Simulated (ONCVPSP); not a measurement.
**Building the ONCV potential for B (PBEsol, non-relativistic).**

```
Element                 : B (Z = 5)
Generator               : ONCVPSP 4.0.1
Type                    : optimised norm-conserving Vanderbilt (ONCV)
Functional              : PBEsol
Relativity              : non-relativistic
Frozen core             : [He]
Valence charge          : 3
Reference configuration : 2s1 (charge +2)
Partial waves           : 2s: rc 0.40 bohr, ncon 3, nbas 6, qcut 14.2 1/bohr, 3 projectors, debl 0.7 Ha; p scattering state at 0.1 Ha: rc 0.40 bohr, ncon 4, nbas 7, qcut 21.7 1/bohr, 1 projector
Local potential         : polynomial inside 0.30 bohr (lpopt 5, dvloc0 0 Ha)
Core correction         : polynomial model core, fcfact 0.15
```

All-electron outer shells of the reference configuration (PBEsol, non-relativistic, ld1.x):

| shell | level (eV) | outermost node (bohr) | outermost maximum (bohr) |
| --- | --- | --- | --- |
| 1s | -209.96 | – | 0.21 |
| 2s | -31.27 | 0.46 | 1.39 |

Problem. Does this generation succeed?

Solution. No. ONCVPSP 4.0.1 stopped with "oncvpsp: lschvkbb ERROR 1 0 100": the bound-state solver with the separable projectors failed. The 2s radius of 0.40 bohr lies inside the outermost node of the all-electron wave at 0.46 bohr.

The ONCVPSP run behind this lasted 1.6 s of wall time on one thread (processor not recorded).
